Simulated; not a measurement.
`BC1(B)C[SiH2]1` + `O[SiH](S)Cl` → `BO[SiH](S)Cl` + `BC1C[SiH2]1`  (ligand exchange at a B–C bond)

Isolated molecules relaxed with PBE0-D4/def2-TZVP; ΔE leaves out vibrations. CBS: MP2 limit from def2 TZ/QZ plus the TZ coupled-cluster correction, frozen cores. DFT in def2-TZVPP. One conformer a species, not always the lowest.

| level | ΔE (kJ/mol) |
| --- | --- |
| PBE-D4 | -83.6 |
| PBE0-D4 | -83.1 |
| ωB97M-V | -86.0 |
| PBE | -85.4 |
| PBE0 | -84.5 |
| HF/def2-TZVPP | -95.2 |
| CCSD(T)/def2-TZVPP | -85.8 |
| SCS-MP2/def2-QZVPP | -84.8 |

**Question.** What does CCSD(T)/CBS give? (Estimate.)

**Answer.** The program gave: -83.3 kJ/mol. The listed levels differ from it by -0.3, 0.2, -2.7, -2.1, -1.2, -11.9, -2.5, -1.5 kJ/mol.

Largest T1 diagnostic among the species: 0.012.

In def2-TZVPP, CCSD(T) changes the Hartree–Fock value by +9.5 kJ/mol (the triples alone add +1.2 kJ/mol) and MP2 changes it by +13.5 kJ/mol.

CCSD(T)/CBS has its own doubt, a few kJ/mol and more with outer-core shells, so smaller differences from it don't rank the levels.

Wall-clock times of runs on species here: PBE0-D4/def2-TZVP vibrational analysis (2 runs), 1.8 to 3.2 min each. They ran on 2 threads of Arm Neoverse V1 or Arm Neoverse V2. Shared hosts; development build.
